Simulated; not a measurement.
## Nudged elastic band run: AlClFH₄N

Input file:

```yaml
crystal:
  periodic: [false, false, false]
  atoms:
    - { symbol: Al, position_ang: [0.163303, -0.154646, 0.175124] }
    - { symbol: H, position_ang: [0.120582, -1.144925, 1.393743] }
    - { symbol: "N", position_ang: [1.573692, -0.008014, -0.88558] }
    - { symbol: H, position_ang: [2.471654, -0.393845, -0.681802] }
    - { symbol: H, position_ang: [1.578189, 0.428045, -1.783348] }
    - { symbol: Cl, position_ang: [-1.709957, 0.436515, -0.73239] }
    - { symbol: F, position_ang: [0.083016, 1.630666, 1.266749] }
    - { symbol: H, position_ang: [-0.687978, 2.082203, 1.024503] }
basis:
  gaussian: { orbitals: "6-31G*" }
hamiltonian:
  xc: hf
neb:
  order_check: false
  images: 7
  f_tol: 0.03
  max_iterations: 60
  final_atoms:
    - { symbol: Al, position_ang: [0.07926596, 0.80294169, -0.64799961] }
    - { symbol: H, position_ang: [-0.31749773, -0.2977121, 2.50353794] }
    - { symbol: "N", position_ang: [1.62108621, 0.10750463, -1.10362813] }
    - { symbol: H, position_ang: [1.73110175, -0.73976551, -1.62063386] }
    - { symbol: H, position_ang: [2.50983725, 0.50021425, -0.87371425] }
    - { symbol: Cl, position_ang: [-1.71530883, -0.12206017, -1.20008796] }
    - { symbol: F, position_ang: [0.01314535, 2.1918606, 0.20679445] }
    - { symbol: H, position_ang: [-0.32912896, 0.43301562, 2.51273042] }
  initial_path:
    images:
      - { positions_ang: [[0.163303, -0.154646, 0.175124], [0.120582, -1.144925, 1.393743], [1.573692, -0.008014, -0.88558], [2.471654, -0.393845, -0.681802], [1.578189, 0.428045, -1.783348], [-1.709957, 0.436515, -0.73239], [0.083016, 1.630666, 1.266749], [-0.687978, 2.082203, 1.024503]] }
      - { positions_ang: [[0.12108013, -0.11436295, 0.1290388], [0.09146313, -0.87267439, 1.52024193], [1.59326932, -0.00317417, -0.90868539], [2.3793561, -0.5216736, -0.82689901], [1.71282146, 0.55366671, -1.64467683], [-1.76801084, 0.34581323, -0.82749097], [0.00698798, 1.68817785, 1.1201469], [-0.54446628, 1.80022631, 1.21532357]] }
      - { positions_ang: [[0.07885727, -0.0740799, 0.08295361], [0.06234427, -0.60042378, 1.64674087], [1.61284663, 0.00166566, -0.93179079], [2.2870582, -0.6495022, -0.97199602], [1.84745391, 0.67928843, -1.50600567], [-1.82606469, 0.25511146, -0.92259194], [-0.06904004, 1.74568971, 0.9735448], [-0.40095456, 1.51824963, 1.40614415]] }
      - { positions_ang: [[0.0366344, -0.03379685, 0.03686841], [0.0332254, -0.32817317, 1.7732398], [1.63242395, 0.00650549, -0.95489618], [2.1947603, -0.7773308, -1.11709303], [1.98208637, 0.80491014, -1.3673345], [-1.88411853, 0.16440969, -1.01769292], [-0.14506806, 1.80320156, 0.8269427], [-0.25744284, 1.23627294, 1.59696472]] }
      - { positions_ang: [[-0.00558846, 0.0064862, -0.00921678], [0.00410654, -0.05592256, 1.89973873], [1.65200127, 0.01134532, -0.97800158], [2.1024624, -0.9051594, -1.26219005], [2.11671882, 0.93053185, -1.22866334], [-1.94217237, 0.07370792, -1.11279389], [-0.22109608, 1.86071341, 0.6803406], [-0.11393111, 0.95429625, 1.7877853]] }
      - { positions_ang: [[0.01562514, 0.20560008, -0.16891249], [-0.07629453, -0.11636994, 2.05068853], [1.6442725, 0.03538515, -1.00940822], [2.00962224, -0.86381093, -1.351801], [2.21499843, 0.82295245, -1.13992607], [-1.88545649, 0.02476589, -1.13461741], [-0.16253572, 1.94350021, 0.56195406], [-0.16773057, 0.82397609, 1.96902158]] }
      - { positions_ang: [[0.03683875, 0.40471395, -0.3286082], [-0.1566956, -0.17681733, 2.20163834], [1.63654374, 0.05942497, -1.04081485], [1.91678208, -0.82246245, -1.44141195], [2.31327804, 0.71537305, -1.05118879], [-1.8287406, -0.02417613, -1.15644092], [-0.10397537, 2.02628701, 0.44356752], [-0.22153004, 0.69365594, 2.15025786]] }
      - { positions_ang: [[0.05805235, 0.60382782, -0.4883039], [-0.23709667, -0.23726472, 2.35258814], [1.62881497, 0.0834648, -1.07222149], [1.82394192, -0.78111398, -1.5310229], [2.41155765, 0.60779365, -0.96245152], [-1.77202472, -0.07311815, -1.17826444], [-0.04541501, 2.10907381, 0.32518099], [-0.2753295, 0.56333578, 2.33149414]] }
      - { positions_ang: [[0.07926596, 0.80294169, -0.64799961], [-0.31749773, -0.2977121, 2.50353794], [1.62108621, 0.10750463, -1.10362813], [1.73110175, -0.73976551, -1.62063386], [2.50983725, 0.50021425, -0.87371425], [-1.71530883, -0.12206017, -1.20008796], [0.01314535, 2.1918606, 0.20679445], [-0.32912896, 0.43301562, 2.51273042]] }
```

Launched with:

```bash
$ dft run input.yaml --threads 1 --pin off --max-ram 2048MiB --backend cpu --events-out ev --progress --plain --runs-dir out
```

Output, in part (warnings, iteration lines, the closing report on the highest movable image, with atoms numbered from 0):

```
NEB end point (image 0): max|allowed force component| = 1.274e-2 eV/Å (the criterion of neb.relax_end_points is 1.000e-2)
NEB end point (image 8): max|allowed force component| = 2.845e-2 eV/Å (the criterion of neb.relax_end_points is 1.000e-2)
NEB iter   1: max|band force component| = 8.778e1 eV/Å  barrier→ = 10.8006 eV  barrier← = 12.1512 eV  Δτ_max = 0.2000 Å  (308 SCF iters)
NEB iter   2: max|band force component| = 5.687e0 eV/Å  barrier→ = 0.8788 eV  barrier← = 2.2293 eV  Δτ_max = 0.1998 Å  (227 SCF iters)
NEB iter   3: max|band force component| = 4.249e0 eV/Å  barrier→ = 0.9357 eV  barrier← = 2.2863 eV  Δτ_max = 0.1969 Å  (217 SCF iters)
NEB iter   4: max|band force component| = 1.934e0 eV/Å  barrier→ = 0.9430 eV  barrier← = 2.2936 eV  Δτ_max = 0.1981 Å  (221 SCF iters)
NEB iter   5: max|band force component| = 5.806e-1 eV/Å  barrier→ = 0.7551 eV  barrier← = 2.1057 eV  Δτ_max = 0.1549 Å  (225 SCF iters)
NEB iter   6: max|band force component| = 2.031e0 eV/Å  barrier→ = 0.5286 eV  barrier← = 1.8792 eV  Δτ_max = 0.0761 Å  (220 SCF iters)
NEB iter   7: max|band force component| = 1.310e0 eV/Å  barrier→ = 0.3769 eV  barrier← = 1.7274 eV  Δτ_max = 0.0761 Å  (222 SCF iters)
NEB iter   8: max|band force component| = 5.755e-1 eV/Å  barrier→ = 0.3473 eV  barrier← = 1.6978 eV  CI = image 3  Δτ_max = 0.1523 Å  (220 SCF iters)
NEB iter   9: max|band force component| = 1.928e0 eV/Å  barrier→ = 0.6126 eV  barrier← = 1.9632 eV  CI = image 3  Δτ_max = 0.0770 Å  (221 SCF iters)
NEB iter  10: max|band force component| = 1.612e0 eV/Å  barrier→ = 0.6361 eV  barrier← = 1.9867 eV  CI = image 3  Δτ_max = 0.1514 Å  (209 SCF iters)
NEB iter  11: max|band force component| = 1.095e0 eV/Å  barrier→ = 0.6863 eV  barrier← = 2.0369 eV  CI = image 3  Δτ_max = 0.1614 Å  (225 SCF iters)
NEB iter  12: max|band force component| = 1.034e0 eV/Å  barrier→ = 0.7175 eV  barrier← = 2.0681 eV  CI = image 3  Δτ_max = 0.1514 Å  (225 SCF iters)
NEB iter  13: max|band force component| = 8.501e-1 eV/Å  barrier→ = 0.7361 eV  barrier← = 2.0867 eV  CI = image 3  Δτ_max = 0.1519 Å  (225 SCF iters)
NEB iter  14: max|band force component| = 3.506e-1 eV/Å  barrier→ = 0.7177 eV  barrier← = 2.0683 eV  CI = image 3  Δτ_max = 0.1997 Å  (215 SCF iters)
NEB iter  15: max|band force component| = 5.669e-1 eV/Å  barrier→ = 0.7094 eV  barrier← = 2.0600 eV  CI = image 3  Δτ_max = 0.0995 Å  (203 SCF iters)
NEB iter  16: max|band force component| = 7.398e-1 eV/Å  barrier→ = 0.7027 eV  barrier← = 2.0533 eV  CI = image 3  Δτ_max = 0.0500 Å  (220 SCF iters)
NEB iter  17: max|band force component| = 3.355e-1 eV/Å  barrier→ = 0.6980 eV  barrier← = 2.0486 eV  CI = image 3  Δτ_max = 0.0999 Å  (207 SCF iters)
NEB iter  18: max|band force component| = 2.222e-1 eV/Å  barrier→ = 0.6929 eV  barrier← = 2.0435 eV  CI = image 3  Δτ_max = 0.0865 Å  (216 SCF iters)
NEB iter  19: max|band force component| = 2.377e-1 eV/Å  barrier→ = 0.6918 eV  barrier← = 2.0424 eV  CI = image 3  Δτ_max = 0.0430 Å  (222 SCF iters)
NEB iter  20: max|band force component| = 3.024e-1 eV/Å  barrier→ = 0.6915 eV  barrier← = 2.0421 eV  CI = image 3  Δτ_max = 0.0216 Å  (215 SCF iters)
NEB iter  21: max|band force component| = 8.176e-2 eV/Å  barrier→ = 0.6917 eV  barrier← = 2.0423 eV  CI = image 3  Δτ_max = 0.0403 Å  (181 SCF iters)
NEB iter  22: max|band force component| = 2.704e-2 eV/Å  barrier→ = 0.6915 eV  barrier← = 2.0421 eV  CI = image 3  Δτ_max = 0.0000 Å  (417 SCF iters)
Total energy: -23338.74645878 eV, -857.6831127896 hartree
Atom 0 at     0.015455     0.342369    -0.080959 Å, force     0.002191     0.000959    -0.004397 eV/Å
Atom 1 at    -0.143508    -0.332952     1.500518 Å, force    -0.001405     0.007863     0.004643 eV/Å
Atom 2 at     1.539458     0.079037    -0.920441 Å, force    -0.010436     0.002484     0.006708 eV/Å
Atom 3 at     2.444351     0.059862    -0.499925 Å, force     0.000637    -0.000692    -0.005065 eV/Å
Atom 4 at     1.607129    -0.081813    -1.903380 Å, force     0.006359    -0.000731     0.001129 eV/Å
Atom 5 at    -1.796641     0.304497    -1.152320 Å, force     0.000370    -0.000599     0.000688 eV/Å
Atom 6 at     0.018994     1.725830     1.142370 Å, force     0.000736     0.006394    -0.001851 eV/Å
Atom 7 at    -0.092738     0.779169     1.691136 Å, force     0.001547    -0.015678    -0.001854 eV/Å
Dipole moment:     0.537825    -0.062214     0.237804 e Å
```

The run converged. The profile has 2 maxima (images 3, 6) with wells between them (image 4): this band takes more than one step, which may be the mechanism or a detour left from its start path. Neighbouring images differ by up to 1.9 eV, so the band resolves the path poorly. A vibrational analysis at the climbing image gives one clearly imaginary mode, 1459i cm⁻¹: a first-order saddle point. The orbitals stay closed-shell, which can raise the energy where a bond breaks towards radicals; this wasn't checked here.

Final band (atoms are numbered from 1 in the order of the input):

```tsv
image	path coordinate (Å)	energy (eV)	Al1–H2 (Å)	F7–H8 (Å)	H2–H8 (Å)
0	0.00	0.00	1.57	0.93	3.35
1	0.84	0.07	1.58	0.92	2.83
2	1.68	0.13	1.59	0.93	2.11
3	2.52	0.69	1.73	1.10	1.13
4	3.58	-1.22	2.44	2.18	0.73
5	4.63	-1.17	3.15	2.95	0.73
6	5.69	-1.04	3.11	3.27	0.73
7	6.74	-1.31	3.23	3.59	0.73
8	7.80	-1.35	3.36	2.92	0.73
```

Run time: 3.6 min on 1 thread of Arm Neoverse V1, with other jobs on the host, peak memory 0.14 GiB.
